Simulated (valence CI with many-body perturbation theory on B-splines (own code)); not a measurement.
**E1 line list for No⁹⁷⁺**

Method: relativistic CI+MBPT: three valence electrons over a frozen Dirac-Fock core [He], radial functions for each j: 11 s, 11 p, 10 d, 8 f, 5 g, 2 h, with the one-electron correlation potential Σ1, the two-electron term Σ2, the three-electron term Σ3, Breit, model QED; selected CI, second order for the rest, scaled by the run's own slope (own B-spline code, finite nucleus).

The last digits are not significant, and no measured levels were compared; by estimate large intervals hold to a few tenths of a per cent, small ones and those within an open d or f shell to about a per cent.

Lines 101 to 150 of 572 in falling wavelength, among levels below 37091 eV, chosen from the strongest by gf and those to the six lowest levels. Wavelengths and rates use the calculated energies. Electric multipoles are in the length gauge, E1 and E2 with the static RPA response of the core. Weak lines are less certain than strong ones. Lines between different terms over intervals too small for the method are left out, as are lines whose strength nearly cancels. The highest levels of a list are the least certain.

Levels are named by their leading jj configuration (3d3/2^4 stands for four electrons in 3d with j = 3/2), which in mixed levels can hold well under half, so a name can repeat and another be missing. Letters in brackets count levels of one name in rising energy.

| λ vac (nm) | Upper | Lower | A (s⁻¹) | S (a.u.) with core polarisation | S without |
| --- | --- | --- | --- | --- | --- |
| 0.5851 | (2s 2p3/2 3d3/2) J=5/2 [b] | (2s 2p3/2 3p1/2) J=3/2 [b] | 3.04e+13 | 1.80e-02 | 1.80e-02 |
| 0.5847 | (2p1/2 2p3/2 3d3/2) J=5/2 [a] | (2p1/2 2p3/2 3p1/2) J=5/2 | 7.18e+12 | 4.25e-03 | 4.25e-03 |
| 0.5828 | (2s 2p1/2 3d3/2) J=3/2 [a] | (2s 2p1/2 3p1/2) J=1/2 [a] | 2.96e+13 | 1.15e-02 | 1.15e-02 |
| 0.5828 | (2p1/2 2p3/2 3p3/2) J=3/2 [a] | (2p1/2 2p3/2 3s) J=3/2 [b] | 2.46e+13 | 9.61e-03 | 9.61e-03 |
| 0.5826 | (2p1/2 2p3/2 3d3/2) J=5/2 [a] | (2p1/2 2p3/2 3p1/2) J=3/2 [a] | 2.37e+13 | 1.39e-02 | 1.39e-02 |
| 0.5822 | (2s 2p3/2 3d3/2) J=7/2 | (2s 2p3/2 3p1/2) J=5/2 | 2.05e+13 | 1.60e-02 | 1.60e-02 |
| 0.5821 | (2s 2p3/2 3d3/2) J=1/2 [a] | (2s 2p3/2 3p1/2) J=3/2 [a] | 3.18e+13 | 6.18e-03 | 6.18e-03 |
| 0.5817 | (2p1/2 2p3/2 3d3/2) J=3/2 [a] | (2p1/2 2p3/2 3p1/2) J=3/2 [a] | 1.16e+13 | 4.50e-03 | 4.50e-03 |
| 0.5815 | (2s 2p1/2 3d3/2) J=5/2 | (2s 2p1/2 3p1/2) J=3/2 | 3.10e+13 | 1.81e-02 | 1.81e-02 |
| 0.5809 | (2s 2p1/2 3p3/2) J=3/2 [b] | (2s 2p1/2 3s) J=1/2 [b] | 2.35e+13 | 9.08e-03 | 9.08e-03 |
| 0.5808 | (2s 2p3/2 3d3/2) J=1/2 [b] | (2s 2p3/2 3p1/2) J=1/2 | 2.71e+13 | 5.24e-03 | 5.24e-03 |
| 0.5807 | (2p1/2 2p3/2 3p3/2) J=1/2 [a] | (2p1/2 2p3/2 3s) J=1/2 | 2.72e+13 | 5.26e-03 | 5.26e-03 |
| 0.5806 | (2p1/2 2p3/2 3d3/2) J=3/2 [a] | (2p1/2 2p3/2 3p1/2) J=1/2 | 1.74e+13 | 6.73e-03 | 6.73e-03 |
| 0.5805 | (2p1/2 2p3/2 3d3/2) J=7/2 | (2p1/2 2p3/2 3p1/2) J=5/2 | 3.15e+13 | 2.43e-02 | 2.43e-02 |
| 0.5801 | (2s 2p3/2 3p3/2) J=3/2 [a] | (2s 2p3/2 3s) J=3/2 [a] | 3.51e+13 | 1.35e-02 | 1.35e-02 |
| 0.5798 | (2p1/2 2p3/2 3p3/2) J=3/2 [a] | (2p1/2 2p3/2 3s) J=1/2 | 9.61e+12 | 3.70e-03 | 3.70e-03 |
| 0.5796 | (2s 2p1/2 3p3/2) J=1/2 | (2s 2p1/2 3s) J=1/2 [b] | 3.54e+13 | 6.81e-03 | 6.81e-03 |
| 0.5788 | (2p1/2 2p3/2 3p3/2) J=7/2 | (2p1/2 2p3/2 3s) J=5/2 | 4.44e+13 | 3.40e-02 | 3.40e-02 |
| 0.5781 | (2p1/2 2p3/2 3d3/2) J=5/2 [b] | (2p1/2 2p3/2 3p1/2) J=5/2 | 6.48e+12 | 3.71e-03 | 3.71e-03 |
| 0.5776 | (2p1/2 2p3/2 3p3/2) J=5/2 [a] | (2p1/2 2p3/2 3s) J=3/2 [a] | 4.41e+13 | 2.52e-02 | 2.52e-02 |
| 0.5770 | (2s 2p3/2 3p3/2) J=5/2 [b] | (2s 2p3/2 3s) J=3/2 [b] | 4.15e+13 | 2.36e-02 | 2.36e-02 |
| 0.5769 | (2p1/2 2p3/2 3d3/2) J=1/2 [a] | (2p1/2 2p3/2 3p1/2) J=1/2 | 2.85e+13 | 5.41e-03 | 5.41e-03 |
| 0.5759 | (2s 2p1/2 3d3/2) J=3/2 [b] | (2s 2p1/2 3p1/2) J=3/2 | 1.36e+13 | 5.13e-03 | 5.13e-03 |
| 0.5742 | (2p1/2^2 3p3/2) J=3/2 | (2p1/2^2 3s) J=1/2 | 4.15e+13 | 1.55e-02 | 1.55e-02 |
| 0.5725 | (2s 2p3/2 3p3/2) J=7/2 | (2s 2p3/2 3s) J=5/2 | 4.67e+13 | 3.46e-02 | 3.46e-02 |
| 0.5724 | (2s 2p3/2 3p3/2) J=5/2 [a] | (2s 2p3/2 3s) J=3/2 [a] | 1.94e+13 | 1.08e-02 | 1.08e-02 |
| 0.5708 | (2p1/2 2p3/2 3p3/2) J=3/2 [b] | (2p1/2 2p3/2 3s) J=3/2 [b] | 1.06e+13 | 3.89e-03 | 3.89e-03 |
| 0.5699 | (2s 2p3/2 3p3/2) J=1/2 [a] | (2s 2p3/2 3s) J=3/2 [a] | 3.90e+13 | 7.12e-03 | 7.12e-03 |
| 0.5697 | (2p1/2 2p3/2 3p3/2) J=5/2 [b] | (2p1/2 2p3/2 3s) J=3/2 [b] | 2.22e+13 | 1.22e-02 | 1.22e-02 |
| 0.5688 | (2s 2p3/2 3p3/2) J=3/2 [b] | (2s 2p3/2 3s) J=3/2 [b] | 2.15e+13 | 7.80e-03 | 7.80e-03 |
| 0.5680 | (2p1/2 2p3/2 3p3/2) J=3/2 [b] | (2p1/2 2p3/2 3s) J=1/2 | 1.59e+13 | 5.76e-03 | 5.76e-03 |
| 0.5680 | (2s 2p1/2 3p3/2) J=3/2 [a] | (2s 2p1/2 3s) J=1/2 [a] | 4.36e+13 | 1.58e-02 | 1.58e-02 |
| 0.5676 | (2s^2 3p3/2) J=3/2 | (2s^2 3s) J=1/2 | 4.80e+13 | 1.73e-02 | 1.73e-02 |
| 0.5675 | (2s 2p3/2 3p3/2) J=3/2 [a] | (2s 2p3/2 3s) J=5/2 | 9.64e+12 | 3.48e-03 | 3.48e-03 |
| 0.5673 | (2s 2p1/2 3p3/2) J=5/2 | (2s 2p1/2 3s) J=3/2 | 4.77e+13 | 2.58e-02 | 2.58e-02 |
| 0.5662 | (2p1/2 2p3/2 3p3/2) J=5/2 [b] | (2p1/2 2p3/2 3s) J=5/2 | 2.30e+13 | 1.24e-02 | 1.24e-02 |
| 0.5647 | (2s 2p1/2 3p3/2) J=3/2 [b] | (2s 2p1/2 3s) J=3/2 | 2.19e+13 | 7.77e-03 | 7.77e-03 |
| 0.5645 | (2s 2p3/2 3p3/2) J=3/2 [b] | (2s 2p3/2 3s) J=1/2 | 2.70e+13 | 9.57e-03 | 9.58e-03 |
| 0.5638 | (2p1/2 2p3/2 3p3/2) J=3/2 [b] | (2p1/2 2p3/2 3s) J=3/2 [a] | 1.81e+13 | 6.42e-03 | 6.42e-03 |
| 0.5625 | (2s 2p3/2 3p3/2) J=1/2 [b] | (2s 2p3/2 3s) J=1/2 | 3.93e+13 | 6.90e-03 | 6.90e-03 |
| 0.5600 | (2s 2p3/2 3p3/2) J=5/2 [a] | (2s 2p3/2 3s) J=5/2 | 2.65e+13 | 1.38e-02 | 1.38e-02 |
| 0.5586 | (2p1/2 2p3/2 3p3/2) J=1/2 [b] | (2p1/2 2p3/2 3s) J=3/2 [b] | 3.67e+13 | 6.31e-03 | 6.31e-03 |
| 0.4674 | (2s 2p1/2 5p1/2) J=3/2 | (2s 2p1/2 4d3/2) J=3/2 [b] | 1.35e+13 | 2.71e-03 | 2.71e-03 |
| 0.4663 | (2p1/2^2 5p1/2) J=1/2 | (2p1/2^2 4d3/2) J=3/2 | 5.92e+13 | 5.92e-03 | 5.92e-03 |
| 0.4663 | (2s 2p1/2 5s) J=3/2 | (2s 2p1/2 4p3/2) J=3/2 [b] | 2.51e+13 | 5.02e-03 | 5.02e-03 |
| 0.4662 | (2s 2p1/2 5p1/2) J=1/2 [b] | (2s 2p1/2 4d3/2) J=1/2 | 2.62e+13 | 2.62e-03 | 2.62e-03 |
| 0.4662 | (2s 2p1/2 5p1/2) J=1/2 [a] | (2s 2p1/2 4d3/2) J=3/2 [a] | 5.99e+13 | 5.99e-03 | 5.99e-03 |
| 0.4661 | (2s 2p1/2 5p1/2) J=3/2 | (2s 2p1/2 4d3/2) J=5/2 | 4.51e+13 | 9.02e-03 | 9.02e-03 |
| 0.4661 | (2s^2 5p1/2) J=1/2 | (2s^2 4d3/2) J=3/2 | 6.05e+13 | 6.04e-03 | 6.04e-03 |
| 0.4660 | (2s 2p1/2 5s) J=3/2 | (2s 2p1/2 4p3/2) J=5/2 | 8.49e+13 | 1.70e-02 | 1.70e-02 |

Run time: the run behind this took 98 s of wall time on one thread of Arm Neoverse V1. The host was shared with other jobs.
